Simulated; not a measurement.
Values are calculated unless marked as measured or tabulated.
Species: Ba23+. Configuration: [Ar] 3d10 4s2 4p3.

Level of theory: Dirac Kohn-Sham, AM05, spin-unpolarised, spherical densities, finite nucleus; open shells fill j = l - 1/2 first; Fermi nuclear charge, rms radius 4.8378 fm (a radial shooting solver on a logarithmic mesh with Libxc functionals).

Energy parts (hartree):
part                       energy
total                  -7893.4774
kinetic                 8440.9709
electron-nucleus      -18353.1940
Hartree                 2186.6118
exchange-correlation    -167.8661

Orbitals (lengths in bohr, moments of r in powers of bohr; <r^-3> diverges for s and p1/2; r(max) is where P^2 peaks):
| orbital | occ. | eigenvalue (hartree) | r(max) | <r^-3> |
|---|---|---|---|---|
| 1s1/2 | 2 | -1392.284 | 0.01644 | - |
| 2s1/2 | 2 | -241.2128 | 0.09304 | - |
| 2p1/2 | 2 | -228.8559 | 0.07104 | - |
| 2p3/2 | 4 | -214.8138 | 0.07611 | 6304 |
| 3s1/2 | 2 | -69.44373 | 0.2651 | - |
| 3p1/2 | 2 | -64.27882 | 0.2514 | - |
| 3p3/2 | 4 | -61.48846 | 0.2623 | 1285 |
| 3d3/2 | 4 | -52.50680 | 0.2104 | 210.8 |
| 3d5/2 | 6 | -51.90182 | 0.2135 | 193.2 |
| 4s1/2 | 2 | -29.84967 | 0.5911 | - |
| 4p1/2 | 2 | -27.81975 | 0.5942 | - |
| 4p3/2 | 1 | -27.03934 | 0.6127 | 364.5 |
| 4d3/2 | 0 | -23.66725 | 0.6096 | 56.53 |
| 4d5/2 | 0 | -23.50549 | 0.6148 | 51.80 |
| 5s1/2 | 0 | -16.50812 | 1.088 | - |

The highest occupied level is 4p3/2 at -735.78 eV. For comparison, the ionisation energy in NIST's Atomic Spectra Database is 752 eV (theoretical). In exact Kohn-Sham theory the highest level is minus the ionisation energy, but local and semilocal functionals leave it too shallow, through self-interaction and a potential that decays too fast; potentials with the right tail come closer. The density falls to 0.001 e/bohr^3 at r = 1.44 bohr.

Beside tabulated values, note that spin-unpolarised runs miss the spin-polarisation part of the exchange energy of open shells.

Cost: the calculation behind this needed 0.14 s of wall time on one thread of Arm Neoverse N1. The host was shared with other jobs.
